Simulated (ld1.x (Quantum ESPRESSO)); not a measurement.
mendelevium (Md): ultrasoft pseudisation with LDA (PZ), fully relativistic reference atom.

ld1.x (Quantum ESPRESSO) 7.5 was run on this input:

```
&input
   title='Md', zed=101., rel=2, dft='PZ', iswitch=3,
   config='[Rn] 5f13 6d0 7s1.5 7p0.5', rel_dist='average',
   nld=7, rlderiv=4.05, eminld=-4.0, emaxld=5.0, deld=0.02
 /
 &inputp
   pseudotype=3, tm=.true., lloc=-1, rcloc=2.45,
   nlcc=.false.,
   which_augfun='PSQ', rmatch_augfun_nc=.true.,
   file_pseudopw='Md.UPF', file_wfcaegen='ae.wfc', file_wfcncgen='nc.wfc', file_beta='beta', file_chi='chi', file_wfcusgen='us.wfc'
 /
8
7S  1  0   1.50   0.00  2.95  3.75  0.0
7S  1  0   0.00   1.80  2.95  3.75  0.0
6P  2  1   6.00   0.00  2.25  3.05  0.0
7P  3  1   0.50   0.00  2.25  3.05  0.0
6D  3  2   0.00   0.00  2.05  2.85  0.0
6D  3  2   0.00   0.20  2.05  2.85  0.0
5F  4  3  13.00   0.00  1.15  1.50  0.0
5F  4  3   0.00   0.50  1.15  1.50  0.0
 &test
   configts(1)='5f13 6p6 6d0 7s1.5 7p0.5'
 /
```

Command:

```bash
ld1.x < Md.in > Md.out
```

The program printed (shortened: banner, matrices, multipoles, cross overlaps and the repeated all-electron block are left out):

```
[... start of the log left out ...]
     Wfc 6P LC norm =  0.99966522 SC norm =  0.00033478 missing  0.00000000

     Wfc 6P LC norm =  0.99977834 SC norm =  0.00022164 missing  0.00000002

     Wfc 7P LC norm =  0.99998061 SC norm =  0.00001931 missing  0.00000009

     Wfc 7P LC norm =  0.99998764 SC norm =  0.00001065 missing  0.00000171

     Wfc 6D LC norm =  0.99994713 SC norm =  0.00005284 missing  0.00000003

     Wfc 6D LC norm =  0.99996037 SC norm =  0.00003754 missing  0.00000209

     Wfc 5F LC norm =  0.99944806 SC norm =  0.00055194 missing  0.00000000

     Wfc 5F LC norm =  0.99948239 SC norm =  0.00051758 missing  0.00000003
      Wfc-us  7S rcutus= 3.706  Estimated cut-off energy=     3.45 Ry
      Wfc-us  7S rcutus= 3.706  Estimated cut-off energy=     8.24 Ry
      Wfc-us  6P rcutus= 3.034  Estimated cut-off energy=     9.89 Ry
      Wfc-us  6P rcutus= 3.034  Estimated cut-off energy=     9.49 Ry
      Wfc-us  7P rcutus= 3.034  Estimated cut-off energy=     7.62 Ry
      Wfc-us  7P rcutus= 3.034  Estimated cut-off energy=    17.77 Ry
      Wfc-us  6D rcutus= 2.815  Estimated cut-off energy=    14.22 Ry
      Wfc-us  6D rcutus= 2.815  Estimated cut-off energy=    14.10 Ry
      Wfc-us  6D rcutus= 2.815  Estimated cut-off energy=    15.23 Ry
      Wfc-us  6D rcutus= 2.815  Estimated cut-off energy=    14.84 Ry
      Wfc-us  5F rcutus= 1.507  Estimated cut-off energy=    70.38 Ry
      Wfc-us  5F rcutus= 1.507  Estimated cut-off energy=    70.16 Ry
      Wfc-us  5F rcutus= 1.507  Estimated cut-off energy=    85.69 Ry
      Wfc-us  5F rcutus= 1.507  Estimated cut-off energy=    80.35 Ry

 %%%%%%%%%%%%%%%%%%%%%%%%%%%%%%%%%%%%%%%%%%%%%%%%%%%%%%%%%%%%%%%%%%%%%%%%%%%%%%
     Error in routine find_q (1):
     problem finding q
 %%%%%%%%%%%%%%%%%%%%%%%%%%%%%%%%%%%%%%%%%%%%%%%%%%%%%%%%%%%%%%%%%%%%%%%%%%%%%%

     stopping ...
```

The run stopped because no Bessel wave vectors were found that match the logarithmic derivative at the chosen radius.

The run took about 0.26 s on one core of a shared server CPU.
